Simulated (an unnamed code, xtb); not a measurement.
Two structures of CH3CuO2

Structure a: a singlet given by its coordinates. Structure b: a singlet given by its coordinates. Both are isolated molecules in the gas phase, relaxed with PBE0-D3(BJ)/def2-SVP.

a (Å):

```yaml
atoms:
  - { symbol: C, position_ang: [1.6261, 0.2311, 0.7728] }
  - { symbol: Cu, position_ang: [2.6646, -0.3637, -1.8719] }
  - { symbol: O, position_ang: [0.9122, 0.9095, 1.6359] }
  - { symbol: O, position_ang: [1.6775, 0.4980, -0.4095] }
  - { symbol: H, position_ang: [0.4583, 1.6287, 1.1629] }
  - { symbol: H, position_ang: [2.1688, -0.6038, 1.2506] }
  - { symbol: H, position_ang: [3.4205, -1.0307, -2.9677] }
```

Close contacts (Å): C1–O3 1.31, C1–O4 1.21, Cu2–O4 1.96, C1–H6 1.10, Cu2–H7 1.49, O3–H5 0.97.

b (Å):

```xyz
7

C     1.8324    0.5916    0.8036
Cu    1.7991   -1.4109   -1.2967
O     1.7651   -0.5676    0.4751
O     1.9510    1.5688   -0.0677
H     1.7965    0.8883    1.8722
H     1.9901    2.4271    0.3757
H     1.8218   -2.0836   -2.6287
```

Close contacts (Å): C1–O3 1.21, C1–O4 1.31, Cu2–O3 1.96, C1–H5 1.11, Cu2–H7 1.49, O4–H6 0.97.

Energies in hartree; the thermal terms are from PBE0-D3(BJ)/def2-SVP harmonic frequencies (ideal gas, rigid rotor, one conformer each, 298.15 K, 1 atm) and include the zero-point energy:

|  | a | b |
| --- | --- | --- |
| E, CCSD(T)/def2-TZVP | −1829.624098 | −1829.617753 |
| zero-point energy | 0.041970 | 0.041768 |
| H(298 K) − E | 0.048515 | 0.048213 |
| G(298 K) − E | 0.012380 | 0.012165 |

Question: Work out ΔE, ΔE₀, ΔH and ΔG for a → b in kJ/mol (1 Eh = 2625.50 kJ/mol) and the equilibrium ratio [b]/[a].

Answer: 1. ΔE = −1829.617753 − (−1829.624098) = +0.006345 Eh = +16.66 kJ/mol.
2. ΔE₀ = ΔE + ΔZPE = +0.006345 + (−0.000202) Eh = +16.13 kJ/mol.
3. ΔH = ΔE + (−0.000302) Eh = +15.87 kJ/mol.
4. ΔG = ΔE + (−0.000215) Eh = +16.09 kJ/mol, so ΔS = (ΔH − ΔG)/T = −0.8 J/(mol K).
5. kT = 0.9442 mEh, so K = [b]/[a] = exp(−ΔG/kT) = exp(−6.49) ≈ 0.0015.

Structure a is favoured at this temperature. An error of 4 kJ/mol in ΔG would change K by a factor of 5. Large T1 diagnostics make the coupled-cluster value less sure. Mirror images and further conformers aren't counted.

Other levels gave ΔE = +17.7 (PBE0-D3(BJ)/def2-SVP); +18.4 (HF/def2-TZVP); +17.5 (MP2/def2-TZVP) kJ/mol. The correlated steps freeze 8 core orbitals; the last core shell of Cu is correlated, in a basis made for valence electrons. Programs: unnamed code.

The unnamed code was a development build.
